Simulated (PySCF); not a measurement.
C₅H₄OS.
SMILES with atom numbers: `[O:1]=[CH:2][c:3]1[cH:4][cH:5][s:6][cH:7]1` (hydrogens: H8 on C2; H9 on C4; H10 on C5; H11 on C7)

The same species was optimised twice, with GFN2-xTB and with PBE0-D3(BJ)/def2-SVP (PySCF), and the same property calculations (PySCF, gas phase) were run on both structures.

```tsv
coordinate	GFN2-xTB	PBE0-D3(BJ)/def2-SVP	change
C4–C5 (Å)	1.352	1.367	+0.015
C2–C3 (Å)	1.457	1.471	+0.014
C3–C7 (Å)	1.373	1.379	+0.006
C3–C4 (Å)	1.425	1.429	+0.004
C5–S6 (Å)	1.726	1.722	-0.004
S6–C7 (Å)	1.703	1.702	-0.001
O1=C2 (Å)	1.206	1.206	0.000
C5–S6–C7 (°)	91.2	92.5	+1.3
C2–C3–C7 (°)	123.9	122.8	-1.1
O1–C2–C3 (°)	125.6	124.6	-1.0
C3–C7–S6 (°)	112.4	111.5	-0.9
C4–C5–S6 (°)	112.1	111.4	-0.7
C4–C3–C7 (°)	111.7	112.3	+0.6
C2–C3–C4 (°)	124.4	124.9	+0.5
C3–C4–C5 (°)	112.5	112.4	-0.1
O1–C2–C3–C4 (°)	180	179	-1
```

Rotational constants: A = 6094, B = 1550, C = 1236 MHz (GFN2-xTB) against A = 6018, B = 1551, C = 1233 MHz (PBE0-D3(BJ)/def2-SVP). Point groups within 0.08 Å: Cs and Cs.

On the GFN2-xTB structure: HOMO (eV) -7.46 [PBE0/pcSseg-1]; LUMO (eV) -1.82 [PBE0/pcSseg-1]; dipole (D) 3.25 [PBE0/pcSseg-1]; GIAO shielding of O1 (ppm) -321.0 [PBE0/pcSseg-1]; GIAO shielding of C2 (ppm) -0.6 [PBE0/pcSseg-1]; GIAO shielding of C3 (ppm) 40.6 [PBE0/pcSseg-1]; GIAO shielding of C4 (ppm) 52.9 [PBE0/pcSseg-1]; GIAO shielding of C5 (ppm) 52.2 [PBE0/pcSseg-1]; GIAO shielding of S6 (ppm) 257.2 [PBE0/pcSseg-1]; GIAO shielding of C7 (ppm) 44.7 [PBE0/pcSseg-1].

Task: What do these properties become on the PBE0-D3(BJ)/def2-SVP structure?

Result: 
```
                                    property          level  on GFN2-xTB  on PBE0-D3(BJ)/def2-SVP  change
                                   HOMO (eV)  PBE0/pcSseg-1        -7.46                    -7.44   +0.02
                                   LUMO (eV)  PBE0/pcSseg-1        -1.82                    -1.80   +0.02
                                  dipole (D)  PBE0/pcSseg-1         3.25                     3.18   -0.07
energy, GFN2-xTB geometry as zero (kcal/mol)  PBE0/pcSseg-1          0.0                     -0.3    -0.3
                  GIAO shielding of O1 (ppm)  PBE0/pcSseg-1       -321.0                   -320.5    +0.5
                  GIAO shielding of C2 (ppm)  PBE0/pcSseg-1         -0.6                     -1.0    -0.4
                  GIAO shielding of C3 (ppm)  PBE0/pcSseg-1         40.6                     38.4    -2.2
                  GIAO shielding of C4 (ppm)  PBE0/pcSseg-1         52.9                     50.8    -2.1
                  GIAO shielding of C5 (ppm)  PBE0/pcSseg-1         52.2                     50.5    -1.7
                  GIAO shielding of S6 (ppm)  PBE0/pcSseg-1        257.2                    253.8    -3.4
                  GIAO shielding of C7 (ppm)  PBE0/pcSseg-1         44.7                     44.5    -0.2
```

The heavy atoms differ by 0.014 Å rms after alignment. Among bonds between heavy atoms C2–C3 and C4–C5 change most and about equally (+0.014 to +0.015 Å). Changes are differences of the printed values. Neither structure is proved a minimum here.

Conformer computed: `[O:1]=[CH:2][c:3]1[cH:4][cH:5][s:6][cH:7]1`: O1–C2–C3–C4 179°.

Wall-clock times with 11 atoms in the input: PBE0/pcSseg-1 NMR shielding (2 runs), 12 to 22 s each; PBE0-D3(BJ)/def2-SVP geometry optimisation, 44 s. They ran on one thread (processor not recorded). Each time covers all that its run computed.
